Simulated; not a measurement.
The numbers below are computed, except where a source is named.
Species: Rn3+. Configuration: [Xe] 4f14 5d10 6s1.5 6p3 7s0.5 (fractional occupations, a model configuration).

Level of theory: scalar-relativistic Kohn-Sham, exchange-only LDA, spin-polarised, spherical densities, finite nucleus; open shells are filled with parallel spins first (spin-orbit coupling, left out, can overturn this in heavy ions); Fermi nuclear charge, rms radius 5.6915 fm (a radial shooting solver on a logarithmic mesh with Libxc functionals).

Energy parts (hartree):
part                   energy
total             -23523.4931
kinetic            26954.6637
electron-nucleus  -58922.6035
Hartree             8841.7119
exchange            -397.2652

Orbitals (lengths in bohr, moments of r in powers of bohr; <r^-3> diverges for s and p1/2):
orbital  occ.  eigenvalue (hartree)  <r^-3>
1s up       1             -3620.114       -
1s down     1             -3620.109       -
2s up       1             -660.3020       -
2s down     1             -660.2998       -
2p up       3             -560.5838   35820
2p down     3             -560.5808   35820
3s up       1             -162.8316       -
3s down     1             -162.8288       -
3p up       3             -134.6219    8459
3p down     3             -134.6190    8459
3d up       5             -107.4758   994.7
3d down     5             -107.4731   994.7
4s up       1             -39.69434       -
4s down     1             -39.68994       -
4p up       3             -30.45171    2141
4p down     3             -30.44688    2141
4d up       5             -20.27259   225.5
4d down     5             -20.26728   225.6
4f up       7              -9.16993   48.00
4f down     7              -9.16425   48.01
5s up       1              -8.60562       -
5s down     1              -8.59331       -
5p up       3              -5.89488   449.6
5p down     3              -5.87920   451.1
5d up       5              -2.89963   34.77
5d down     5              -2.86580   35.51
6s up       1              -1.95860       -
6s down   0.5              -1.83231       -
6p up       3              -1.35232   68.10
6p down     0              -1.20324   70.98
6d up       0              -0.73426   4.128
7s up     0.5              -0.71735       -
7s down     0              -0.60915       -
6d down     0              -0.59482   3.564
7p up       0              -0.54270   17.81
7p down     0              -0.45824   14.39

The highest occupied level is 7s up at -19.520 eV. The configuration is held as typed, so some empty levels lie below it. Spin moment in Bohr magnetons: 4. The density falls to 0.001 e/bohr^3 at r = 4.21 bohr.

Timing: the run behind this took 0.29 s (wall time) on one thread (processor not recorded).
